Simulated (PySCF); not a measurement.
## Correlation energy of Cf⁸⁶⁺ (californium, charge +86)

[Ne] 3s2, closed-shell 1S. Computed with PySCF 2.14 in an uncontracted even-tempered set (16 s from 34 bohr⁻², ratio 2.5; 13 p from 44 bohr⁻², ratio 2.5; 4 d from 160 bohr⁻², ratio 2.7; 4 f from 240 bohr⁻², ratio 2.7), with the spin-free X2C one-electron Hamiltonian (Gaussian nucleus). Frozen: 1s2; 10 electrons correlated; the 18 highest virtual orbitals of each spin left out.

| level | correlation energy (mhartree) |
| --- | --- |
| CCSD | -511.93 |
| (T) | -0.12 |
| CCSD(T) | -512.05 |

Diagnostics: T1 = 4.3e-05, D1 = 0.0001, largest double amplitude 0.015.

Cost of the coupled-cluster step: roughly 7 core-seconds, for 10 correlated electrons.

Iterations:

```
CC2 = 0
CCSD nocc = 5, nmo = 84
frozen orbitals [0, 85, 86, 87, 88, 89, 90, 91, 92, 93, 94, 95, 96, 97, 98, 99, 100, 101, 102]
max_cycle = 100
direct = 0
conv_tol = 1e-08
conv_tol_normt = 1e-06
diis_space = 8
diis_start_cycle = 0
Init t2, MP2 energy = -22063.9780773033  E_corr(MP2) -0.50739928220394
Init E_corr(CCSD) = -0.507399282203945
cycle = 1  E_corr(CCSD) = -0.511513051049806  dE = -0.00411376885  norm(t1,t2) = 0.00175215
cycle = 2  E_corr(CCSD) = -0.511889139199873  dE = -0.00037608815  norm(t1,t2) = 0.00016355
cycle = 3  E_corr(CCSD) = -0.511925287149122  dE = -3.61479492e-05  norm(t1,t2) = 1.56167e-05
cycle = 4  E_corr(CCSD) = -0.511925260630076  dE = 2.65190454e-08  norm(t1,t2) = 5.33834e-08
cycle = 5  E_corr(CCSD) = -0.511925260362141  dE = 2.67935452e-10  norm(t1,t2) = 2.15832e-10
CCSD converged
E(CCSD) = -22063.98260328146  E_corr = -0.5119252603621409
CCSD(T) correction = -0.000121930465827671
```

At this charge the one-electron X2C treatment keeps the bare 1/r₁₂, with no two-electron picture change or Breit term. The effect here is smaller than on the frozen 1s shell; and a scalar Hamiltonian misses the large spin-orbit splitting of the p shells, which matters for ns² → np² pairs.
